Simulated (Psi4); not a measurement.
## Vertical ionisation from total energies

System: C$_{4}$H$_{15}$NSi$_{3}$ (SMILES N[SiH2][C@]1([SiH3])CC[SiH2]C1), singlet, geometry from GFN2-xTB. Level: Psi4 1.11 with MP2/6-31G. Sums are taken with unrounded values, so a last digit can differ.

Total energies at one geometry, open shells unrestricted:

```tsv
state	E (Eh)
charge +0, multiplicity 1	-1081.84700
charge +1, multiplicity 2	-1081.51661
charge +0, multiplicity 3	-1081.56653
```

Work out the vertical ionisation energy, the singlet-triplet gap.

IP = E(+1) - E(0) = 0.33039 Eh × 27.2114 eV/Eh = 8.99 eV. The triplet lies 0.28048 Eh = 7.63 eV above the singlet. All are values of this method in this basis, for the states on which the SCF converged; none is measured.
